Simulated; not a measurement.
Reaction (ligand exchange at the Si–C bond): `O[SiH](O)C[SiH](F)F` + NH₃ → `N[SiH](F)F` + `C[SiH](O)O`

Gas-phase electronic energies from the program, PBE0-D4/def2-TZVP geometries. CCSD(T)/CBS is the MP2 limit (def2-TZVPP, def2-QZVPP) plus CCSD(T) − MP2 in def2-TZVPP, frozen cores. This one scheme is used for every species. DFT in def2-TZVPP. B3LYP here is the variant with VWN-RPA as its local correlation; programs differ in this. Each species was taken in one conformer, which may not be the lowest.

`O[SiH](O)C[SiH](F)F`:

Z-matrix (Å, degrees):
```
Si
O 1 1.637
C 1 1.882 2 108.9
O 1 1.637 2 114.8 3 122.4
H 1 1.474 2 105.8 3 -121.4
H 2 0.959 1 118.7 3 -42.3
Si 3 1.831 1 113.5 2 62.9
H 3 1.096 1 108.9 2 -175.6
H 3 1.096 1 108.9 2 -58.5
H 4 0.959 1 118.8 2 -80.1
F 7 1.599 3 108.7 1 57.1
F 7 1.599 3 108.7 1 -57.2
H 7 1.475 3 118.2 1 180.0
```

NH₃:

```xyz
4

N    -0.252    0.109    0.063
H     0.257    0.694   -0.588
H     0.328    0.005    0.886
H    -0.332   -0.808   -0.361
```

`N[SiH](F)F`:

```xyz
7

N    -0.469    0.833    0.439
Si    0.226   -0.558   -0.207
F    -0.727   -1.098   -1.354
F     1.627   -0.329   -0.925
H    -0.207    1.177    1.347
H    -0.888    1.547   -0.134
H     0.437   -1.571    0.836
```

`C[SiH](O)O`:

```xyz
10

C     1.282    0.409   -0.166
Si   -0.551    0.155   -0.093
O    -0.830   -1.230   -0.939
O    -1.121    0.066    1.449
H     1.813   -0.448    0.258
H     1.613    0.527   -1.201
H     1.573    1.303    0.391
H    -1.317    1.287   -0.670
H    -1.743   -1.491   -1.063
H    -0.720   -0.579    2.034
```

Problem. Is it downhill or uphill in electronic energy at CCSD(T)/CBS, and by how much? (Estimate.)

Solution. The calculation gave: Downhill: ΔE = -0.54 eV.

Problem. What do these levels give: r2SCAN-D4, PBE0-D4, ωB97M-V, PBE0, B3LYP, HF/def2-TZVPP, MP2/def2-TZVPP, SCS-MP2/def2-TZVPP, CCSD/def2-TZVPP, HF/def2-QZVPP, MP2/def2-QZVPP, HF/CBS(def2)? (Estimate.)

Solution. Computed: r2SCAN-D4 -0.53, PBE0-D4 -0.49, ωB97M-V -0.53, PBE0 -0.56, B3LYP -0.65, HF/def2-TZVPP -0.77, MP2/def2-TZVPP -0.56, SCS-MP2/def2-TZVPP -0.60, CCSD/def2-TZVPP -0.58, HF/def2-QZVPP -0.78, MP2/def2-QZVPP -0.56, HF/CBS(def2) -0.78 eV.

Largest T1 diagnostic among the species: 0.012.

The D4 term adds +0.11 eV with B3LYP and +0.07 eV with PBE0; it sums over pairs of atoms, weighted by their polarisabilities, and B3LYP, whose exchange is more repulsive, gets the larger term. In def2-TZVPP, CCSD(T) changes the Hartree–Fock value by +0.22 eV (the triples alone add +0.04 eV) and MP2 changes it by +0.21 eV.

Wall times of runs on species here (4 to 13 atoms): PBE0-D4/def2-TZVPP single point (4 runs), 0.46 to 3.4 s each on 2 threads, plus one NVIDIA H100 GPU for one of the runs; wB97M-V/def2-TZVPP single point (4 runs), 1.9 to 10 s each on 2 threads, plus one NVIDIA H100 GPU for one of the runs; CCSD(T)/def2-QZVPP single point (2 runs), 6 to 10 s each on 2 threads, plus one NVIDIA H100 GPU for one of the runs; PBE0-D4/def2-TZVP vibrational analysis (3 runs), 7.5 s to 1.9 min each on 2 threads. The processor was AMD EPYC 7R13 (where recorded). Some hosts and some GPUs were shared, so the times are rough. The program was a development build.
